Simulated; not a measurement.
Reactions of `C[SiH2][GaH][Br]`.

Program: an electronic-structure code. Geometries: PBE0-D4/def2-TZVP. ΔE: electronic, gas phase. CBS: MP2 limit from def2 TZ/QZ plus the TZ coupled-cluster correction, frozen cores. This one scheme is used for every species. Functionals use def2-TZVPP. For As, Br, Ga outer-core shells are correlated without core-valence functions, which leaves a few kJ/mol of doubt a bond. Scalar relativity is left out up to krypton. Each species was taken in one conformer, which may not be the lowest.

```
                                                             reaction  CCSD(T)/CBS(def2) (eV)
                   `C[SiH2][GaH][Br]` + H₂ → `[GaH2][Br]` + `C[SiH3]`                       ?
              `C[SiH2][GaH][Br]` + NH₃ → `[NH2][GaH][Br]` + `C[SiH3]`                   -0.30
      `C[SiH2][GaH][Br]` + silanol → `[SiH3][O][GaH][Br]` + `C[SiH3]`                   -0.61
`C[SiH2][GaH][Br]` + `CO[SiH2]S` → `C[SiH2][SiH2]S` + `C[O][GaH][Br]`                    0.52
   `C[SiH2][GaH][Br]` + `O[AsH]O` → `[OH][GaH][Br]` + `C[SiH2][AsH]O`                   -0.62
                 `C[SiH2][GaH][Br]` + NH₃ → `C[SiH2][GaH][NH2]` + HBr                    0.96
                  `C[SiH2][GaH][Br]` + HCl → `C[SiH2][GaH][Cl]` + HBr                    0.17
                 `C[SiH2][GaH][Br]` + BH₃ → `[BH2][GaH][SiH2]C` + HBr                    1.60
               `C[SiH2][GaH][Br]` + HBr → `[Br][GaH][Br]` + `C[SiH3]`                       ?
                `C[SiH2][GaH][Br]` + H–F → `[F][GaH][Br]` + `C[SiH3]`                       ?
```

Question: Fill in the missing values. (An estimate is asked.)

Answer: The calculation gave: `C[SiH2][GaH][Br]` + H₂ → `[GaH2][Br]` + `C[SiH3]`: +0.06 eV; `C[SiH2][GaH][Br]` + HBr → `[Br][GaH][Br]` + `C[SiH3]`: -1.12 eV; `C[SiH2][GaH][Br]` + H–F → `[F][GaH][Br]` + `C[SiH3]`: -0.63 eV.

Largest T1 diagnostic: 0.014, for `C[SiH2][GaH][NH2]`.

Wall times of runs on species here (2 to 12 atoms): PBE0-D4/def2-TZVPP single point (23 runs), 0.05 to 6 s each on 2 to 4 threads; PBE0-D4/def2-TZVP vibrational analysis (22 runs), 0.15 s to 4.2 min each on 2 to 4 threads, plus one NVIDIA H100 GPU for one of the runs. They ran on various AMD EPYC, Arm Neoverse and Intel Xeon processors (where recorded). Some hosts and some GPUs were shared with other jobs. The program was a development build.
